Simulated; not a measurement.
Relaxation path of C2H6Cl2Si (intended: SMILES [SiH3]CC(Cl)Cl) (all coordinates scaled by 1.40). Level of theory: PBE0/def2-TZVP, restricted as run.

```xyz
11

Si    -1.9806    -0.5757    -0.2817
C      0.2316    -0.0075     1.0369
C      1.8764     0.5812    -0.2133
Cl     1.3730     2.6667    -1.4964
Cl     2.5499    -1.2400    -1.7877
H     -1.6454    -2.1390    -1.5779
H     -3.4452    -1.1168     1.0594
H     -2.6132     1.0736    -1.3384
H     -0.0840     1.1381     2.0393
H      0.6389    -1.2617     1.8604
H      3.0985     0.8813     0.6994
```
Charge 0, spin multiplicity 1.

Energy above the end point at the optimiser's evaluations (trial steps that it rejected included):

```
evaluation | kcal/mol
        1 | ############################## 425.84
        2 | ##################### 291.64
        3 | ############# 178.16
        4 | ######## 111.37
        5 | #### 61.76
        6 | ## 26.18
        7 | # 8.82
        8 |  1.57
        9 |  0.26
       10 |  0.03
       11 |  0.00
       12 |  0.00
       13 |  0.00
```

Distances along the way (Å):

```csv
evaluation,Si1–C2,C3–Cl5,C3–Cl4
1,2.64,2.50,2.50
3,2.66,2.18,2.18
5,2.45,1.78,1.78
8,1.90,1.78,1.78
10,1.89,1.78,1.78
13,1.89,1.78,1.78
```

Outcome: the intended bonds are there; very flat minimum (lowest mode 8i cm⁻¹; its symmetry is not resolved) (Cs). Another start of this set ends 8.46 kcal/mol lower at this level (C[SiH2]C(Cl)Cl; Cs).
